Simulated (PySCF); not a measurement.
C₂H₅Si, charge +1, singlet, at a GFN2-xTB geometry (a state made from the parent by changing its charge); PySCF with CCSD(T)/STO-3G.

Input for PySCF:
```python
from pyscf import gto, scf, cc

mol = gto.M(
    atom='''
C     1.81682195   -0.10454548    0.18698269
Si    0.09157273   -0.00740598    0.00564795
C    -1.75334357    0.10492097   -0.17445794
H     2.28077069   -0.81557719    0.85973539
H     2.48707962    0.52866294   -0.38161051
H    -2.06899649    1.14429443   -0.33153157
H    -2.10498145   -0.49009214   -1.02813856
H    -2.25676100   -0.26585735    0.72732560
''',
    basis='sto-3g',
    charge=1,
    verbose=4,
)

mf = scf.RHF(mol)
mf.kernel()

mycc = cc.CCSD(mf, frozen=7)
mycc.kernel()
et = mycc.ccsd_t()
print('E(CCSD(T)) = %.10f' % (mycc.e_tot + et))
```

**Question.** Write the output that PySCF gives for this input, abridged.

**Answer.** 
```
PySCF version 2.14.0

[INPUT] verbose = 4
[INPUT] num. atoms = 8
[INPUT] num. electrons = 30
[INPUT] charge = 1
[INPUT] spin (= nelec alpha-beta = 2S) = 0
[INPUT] symmetry False subgroup None
[INPUT] Mole.unit = angstrom
[INPUT] Symbol           X                Y                Z      unit          X                Y                Z       unit  Magmom
[INPUT]  1 C      1.816821950000  -0.104545480000   0.186982690000 AA    3.433295902598  -0.197562324761   0.353346074134 Bohr   0.0
[INPUT]  2 Si     0.091572730000  -0.007405980000   0.005647950000 AA    0.173047380179  -0.013995273884   0.010673078665 Bohr   0.0
[INPUT]  3 C     -1.753343570000   0.104920970000  -0.174457940000 AA   -3.313339149567   0.198271898024  -0.329677726856 Bohr   0.0
[INPUT]  4 H      2.280770690000  -0.815577190000   0.859735390000 AA    4.310031957035  -1.541217522542   1.624664426696 Bohr   0.0
[INPUT]  5 H      2.487079620000   0.528662940000  -0.381610510000 AA    4.699899331787   0.999028168807  -0.721139350156 Bohr   0.0
[INPUT]  6 H     -2.068996490000   1.144294430000  -0.331531570000 AA   -3.909836718786   2.162403078565  -0.626503868947 Bohr   0.0
[INPUT]  7 H     -2.104981450000  -0.490092140000  -1.028138560000 AA   -3.977838437790  -0.926139920402  -1.942900296505 Bohr   0.0
[INPUT]  8 H     -2.256761000000  -0.265857350000   0.727325600000 AA   -4.264660218600  -0.502397579703   1.374446187385 Bohr   0.0

nuclear repulsion = 89.9620118106311
number of shells = 16
number of NR pGTOs = 72
number of NR cGTOs = 24
basis = sto-3g
ecp = {}

******** <class 'pyscf.scf.hf.RHF'> ********
method = RHF
initial guess = minao
damping factor = 0
level_shift factor = 0
DIIS = <class 'pyscf.scf.diis.CDIIS'>
diis_start_cycle = 1
diis_space = 8
diis_damp = 0
SCF conv_tol = 1e-09
SCF conv_tol_grad = None
SCF max_cycles = 50
direct_scf = True
direct_scf_tol = 1e-13
Set gradient conv threshold to 3.16228e-05
Initial guess from minao.
init E= -363.156871227203
  HOMO = -0.13351059116303  LUMO = 0.0717075078368938  gap/eV = 5.58427
cycle= 1 E= -362.942435329946  delta_E= 0.214  |g|= 0.362  |ddm|= 3.33
  HOMO = -0.445996489107014  LUMO = -0.130524077678994  gap/eV = 8.58444
cycle= 2 E= -362.976139192472  delta_E= -0.0337  |g|= 0.272  |ddm|= 0.912
  HOMO = -0.48177779978311  LUMO = -0.0848844797332797  gap/eV = 10.80002
cycle= 3 E= -363.001551121101  delta_E= -0.0254  |g|= 0.0376  |ddm|= 0.379
  HOMO = -0.473008125200608  LUMO = -0.0733974563589748  gap/eV = 10.87396
cycle= 4 E= -363.002939025519  delta_E= -0.00139  |g|= 0.0138  |ddm|= 0.115
  HOMO = -0.472613964699222  LUMO = -0.0723506792357497  gap/eV = 10.89172
cycle= 5 E= -363.003144652878  delta_E= -0.000206  |g|= 0.00661  |ddm|= 0.0438
  HOMO = -0.472303719594787  LUMO = -0.0708822583536928  gap/eV = 10.92323
cycle= 6 E= -363.003196901985  delta_E= -5.22e-05  |g|= 0.00172  |ddm|= 0.0295
  HOMO = -0.472038912670545  LUMO = -0.070126574727947  gap/eV = 10.93659
cycle= 7 E= -363.003199425411  delta_E= -2.52e-06  |g|= 0.000162  |ddm|= 0.00768
  HOMO = -0.472000842533837  LUMO = -0.0701576273801368  gap/eV = 10.93471
cycle= 8 E= -363.003199445696  delta_E= -2.03e-08  |g|= 2.8e-05  |ddm|= 0.000361
  HOMO = -0.472008520753089  LUMO = -0.0701643718925208  gap/eV = 10.93474
cycle= 9 E= -363.003199446357  delta_E= -6.61e-10  |g|= 3.57e-06  |ddm|= 8.42e-05
  HOMO = -0.472006374375045  LUMO = -0.0701639038326594  gap/eV = 10.93469
Extra cycle  E= -363.003199446365  delta_E= -7.39e-12  |g|= 1.33e-06  |ddm|= 6.31e-06
converged SCF energy = -363.003199446365

******** <class 'pyscf.cc.ccsd.CCSD'> ********
CC2 = 0
CCSD nocc = 8, nmo = 17
frozen orbitals 7
max_cycle = 50
direct = 0
conv_tol = 1e-07
conv_tol_normt = 1e-05
diis_space = 6
diis_start_cycle = 0
diis_start_energy_diff = 1e+09
Init t2, MP2 energy = -363.177949699339  E_corr(MP2) -0.174750252974392
Init E_corr(CCSD) = -0.174750252975561
cycle = 1  E_corr(CCSD) = -0.201179017695875  dE = -0.0264287647  norm(t1,t2) = 0.0726616
cycle = 2  E_corr(CCSD) = -0.212794763765263  dE = -0.0116157461  norm(t1,t2) = 0.0343447
cycle = 3  E_corr(CCSD) = -0.221146708975946  dE = -0.00835194521  norm(t1,t2) = 0.0181564
cycle = 4  E_corr(CCSD) = -0.222259841864564  dE = -0.00111313289  norm(t1,t2) = 0.00499175
cycle = 5  E_corr(CCSD) = -0.221967006526607  dE = 0.000292835338  norm(t1,t2) = 0.001898
cycle = 6  E_corr(CCSD) = -0.221954836508628  dE = 1.2170018e-05  norm(t1,t2) = 0.00040317
cycle = 7  E_corr(CCSD) = -0.221962354434464  dE = -7.51792584e-06  norm(t1,t2) = 0.000129325
cycle = 8  E_corr(CCSD) = -0.221963526465535  dE = -1.17203107e-06  norm(t1,t2) = 2.87884e-05
cycle = 9  E_corr(CCSD) = -0.221964033307191  dE = -5.06841656e-07  norm(t1,t2) = 1.06546e-05
cycle = 10  E_corr(CCSD) = -0.22196403781179  dE = -4.50459903e-09  norm(t1,t2) = 3.20753e-06
CCSD converged
E(CCSD) = -363.2251634841766  E_corr = -0.2219640378117904
CCSD(T) correction = -0.00256617191803138
E(CCSD(T)) = -363.2277296561
```
